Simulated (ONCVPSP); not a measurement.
# Building the ONCV potential for uranium (U) (PBE, fully relativistic).

ONCVPSP 4.0.1 input, shortened (lines: element, Z, core and valence counts, functional; n l f; lmax; l rc ep ncon nbas qcut; lloc lpopt rc5 dvloc0; l nproj debl; icmod fcfact rcfact), PBE, fully relativistic:

```
  U 92.00   13    5        4      upf
    1    0    2.00
    2    0    2.00
    2    1    6.00
    3    0    2.00
    3    1    6.00
    3    2   10.00
    4    0    2.00
    4    1    6.00
    4    2   10.00
    4    3   14.00
    5    0    2.00
    5    1    6.00
    5    2   10.00
    5    3    3.00
    6    0    2.00
    6    1    6.00
    6    2    2.00
    7    0    1.00
    3
    0    2.75    0.00    4    7    3.60
    1    1.85    0.00    4    8    4.00
    2    3.80    0.00    5   10    4.80
    3    1.55    0.00    4    9   11.80
    4    5    1.05   -1.00
    0    2    2.20
    1    3    0.40
    2    2    0.80
    3    2    1.10
    3    2.25    1.30
```

Open shells are filled in proportion to 2j + 1.

In the p channel the program set the typed energies aside and used -0.746, 0.250, 0.650 Ha (j = l + 1/2; the other j can differ).

All-electron outer shells of the reference configuration (PBE, scalar-relativistic, ld1.x):

```tsv
shell	level (eV)	outermost node (bohr)	outermost maximum (bohr)
5d	-98.17	0.43	0.80
6s	-47.00	0.78	1.35
6p	-22.46	0.89	1.61
7s	-3.91	1.75	3.50
5f	-2.55	0.44	1.05
6d	-1.87	1.07	2.44
```

Question: Does the generator finish with these settings?

Answer: Yes, a potential is produced and its reference levels are reproduced.

Question: Estimate the cutoffs (Ha) at which the residual kinetic energy of the hardest occupied pseudo-wave falls to 1 and 0.1 mHa per electron.

Answer: 49 Ha and 61 Ha.

Question: Does the potential have ghost states?

Answer: Ghosts flagged at negative energy: s at -272.8 eV, p3/2 at -308.6 eV, p3/2 at -51.0 eV, d5/2 at -16.1 eV, d3/2 at -4.2 eV; GHOST(+) flagged for p1/2 at 26.7 eV. A true bound ghost makes a file unfit for plane-wave use.

Its largest configuration-test error is -10 meV (5f3 6s2 6p6 6d1 7s2). 1 of 4 tests not solved or not reliable.

The ONCVPSP run behind this needed 14 s of wall time on one thread (processor not recorded).
